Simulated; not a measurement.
System: BPH$_{3}$, charge 0, doublet. BPH3 (SMILES [PH]B, doublet).
B3LYP-D3(BJ)/def2-TZVP minimum from the program:
```
B
H 1 1.1911
H 1 1.1923 2 119.35
P 1 1.8822 2 120.50 3 -174.07
H 4 1.4238 1 96.61 2 -142.94
```
Charge 0, spin multiplicity 2.

Atomisation energy term by term, kcal/mol (programs: the program). Open shells are spin-unrestricted; no spin-orbit coupling. Correlated methods leave the cores frozen. Rows without X2C or -DK are non-relativistic. CBS(X,Y): correlation extrapolated as X^-3, Hartree-Fock from the larger set. A bracket is a step between two methods taken in the basis named. '+ core + X2C': CCSD(T) terms for core correlation (cc-pwCVTZ, 1s frozen past Ne) and scalar relativity (cc-pVTZ-DK). Where a partner has so few electrons that a lower coupled-cluster level is exact, that level stands in.

| term | basis | kcal/mol |
|---|---|---|
| Hartree-Fock | cc-pV(Q+d)Z | 250.00 |
| CCSD correlation | CBS(cc-pV(T+d)Z,cc-pV(Q+d)Z) | 73.26 |
| (T) | CBS(cc-pV(T+d)Z,cc-pV(Q+d)Z) | 3.63 |
| CCSDT(Q) - CCSD(T) | cc-pV(T+d)Z | 0.36 |
| core correlation | cc-pwCVTZ | 1.41 |
| scalar relativity | X2C, cc-pVTZ-DK | -0.38 |
| minus zero-point energy | B3LYP-D3(BJ)/def2-TZVP, harmonic | -17.22 |
| sum: D0 |  | 311.1 |

The step beyond CCSD(T) by other levels: CCSDT(Q) in cc-pV(D+d)Z 0.47 kcal/mol.
